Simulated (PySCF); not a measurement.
selenophene (C4H4Se), singlet, geometry from GFN2-xTB; WB97X/3-21G (PySCF).

This input is right and runs as meant.

Input for PySCF:
```python
from pyscf import gto, scf, dft

mol = gto.Mole()
mol.atom = '''
C 
C  1 1.416383
C  2 1.356618 1 114.503830
Se 3 1.853814 2 112.218486 1 0.000000
C  1 1.356618 2 114.503830 3 -0.000001
H  1 1.077063 5 122.964253 4 180.000000
H  2 1.077063 3 122.964254 4 -180.000000
H  3 1.075163 2 126.846966 7 -0.000000
H  5 1.075163 1 126.846966 6 -0.000001
'''
mol.basis = '3-21g'
mol.verbose = 5
mol.build()

mf = dft.RKS(mol)
mf.xc = 'wb97x'
mf.kernel()
```

It converges to -2544.12705 Eh.

Edit:
```diff
 mf = dft.RKS(mol)
-mf.xc = 'wb97x'
+mf.xc = 'w97x'
 mf.kernel()
```

What happens when this is run?

The functional is misspelt as w97x. The program stops before any SCF cycle: `KeyError: "LibXCFunctional: name 'W97X' not found."`.

Edit:
```diff
 mf.xc = 'wb97x'
+mf.max_cycle = 2
 mf.kernel()
```

What does the program do after this edit?

max_cycle is too small for the SCF. The run doesn't converge: `SCF not converged.`.

Edit:
```diff
 mf.xc = 'wb97x'
+mf.max_cycles = 200
+mf.conv_tol = 1e-2
 mf.kernel()
```

What does the program do after this edit?

mf.max_cycles is no attribute (max_cycle is), and conv_tol is loose. The run ends without an error, but with the wrong result: -2544.12677 Eh against -2544.12705 Eh for the correct input (0.177 kcal/mol).

Edit:
```diff
 mol.basis = '3-21g'
+mol.max_memory = 4
 mol.build()
```

What happens when this is run?

max_memory was typed in GB, but PySCF reads MB. The program accepts it and gives the same energy as the correct input, -2544.12705 Eh, so here the slip does no harm.
